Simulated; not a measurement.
Several settings on one geometry of C₁₀H₂₈Si₁₁, a nanocrystal cut from wurtzite SiC (hydrogen-capped) (that of the charge 0 singlet, PBE-D4/def2-SVP). The program on 2 threads of AMD EPYC 7R13 on a shared host and a share (18 GiB) of an NVIDIA H100 80GB HBM3; times are rough.

```xyz
49

Si   -2.349   -1.351   -2.648
C    -2.306   -1.330   -0.745
Si    0.835   -3.128   -0.134
C     0.779   -3.128    1.768
Si    0.762   -1.357   -2.679
C    -0.794   -0.455   -3.287
C     0.793   -1.337   -0.775
Si   -0.760   -0.439   -0.111
Si    0.798   -1.356    2.439
C    -0.723   -0.419    1.802
Si   -0.795    1.343   -2.676
C    -0.761    1.356   -0.773
Si   -2.290    2.289   -0.129
Si   -0.772    1.366    2.442
C    -2.317    2.236    1.773
Si    2.347   -0.438   -0.125
C     2.326   -0.428    1.792
C     2.329    1.344   -0.763
Si    0.795    2.252   -0.122
Si    2.329    1.342    2.477
C     0.794    2.225    1.795
H    -2.362   -2.768   -3.162
H    -3.582   -0.650   -3.159
H    -2.317   -2.369   -0.353
H    -3.211   -0.821   -0.350
H    -0.331   -3.902   -0.698
H     2.098   -3.791   -0.624
H    -0.139   -3.642    2.126
H     1.645   -3.691    2.177
H     0.754   -2.783   -3.178
H     1.998   -0.699   -3.245
H    -0.800   -0.457   -4.399
H     0.807   -1.372    3.949
H    -1.635   -0.946    2.165
H    -2.033    2.051   -3.174
H     0.394    2.083   -3.242
H    -3.545    1.668   -0.694
H    -2.232    3.715   -0.616
H    -0.781    1.379    3.952
H    -3.220    1.697    2.130
H    -2.373    3.267    2.184
H     3.575   -1.175   -0.602
H     3.235   -0.952    2.161
H     2.337    1.351   -1.873
H     3.246    1.873   -0.427
H     0.772    3.684   -0.598
H     2.291    1.318    3.986
H     3.590    2.070    2.079
H     0.796    3.274    2.165
```

Totals from different functionals, basis sets or treatments of relativity can't be compared as stabilities.

The 6-31G sets use Cartesian d functions. Correlated methods freeze 65 core orbitals.

The spins typed aren't always the lowest for that charge.

Problem. Give the basis size and estimate the energy, ⟨S²⟩, dipole and time of these runs.

| run | method | charge | state | further keys |
| --- | --- | --- | --- | --- |
| 1 | RKS PBE/def2-SVP | 0 | singlet | fitting: {mean_field: def2-universal-jkfit}; forces asked |
| 2 | RKS ωB97X-V/6-31G* | 0 | singlet | scf: {lower_state_search: off}; forces asked |
| 3 | UKS PBE0-DH/STO-3G | 1 | doublet | scf: {omitted_lower_state_checks: [starts]} |
| 4 | ROKS PBE0-D3(BJ)-ATM/def2-TZVP | 1 | doublet | fitting: {mean_field: def2-universal-jkfit}; scf: {omitted_lower_state_checks: [starts]}; forces asked |

Solution. 
```
run  functions  energy (Eh)  ⟨S²⟩  dipole (D)  wall time
  1        478   -3579.1196     –        0.99       11 s
  2        415   -3581.8946     –        1.07       21 s
  3        177   -3538.9412  0.76           –       13 s
  4        885   -3580.8608     –           –       31 s
```
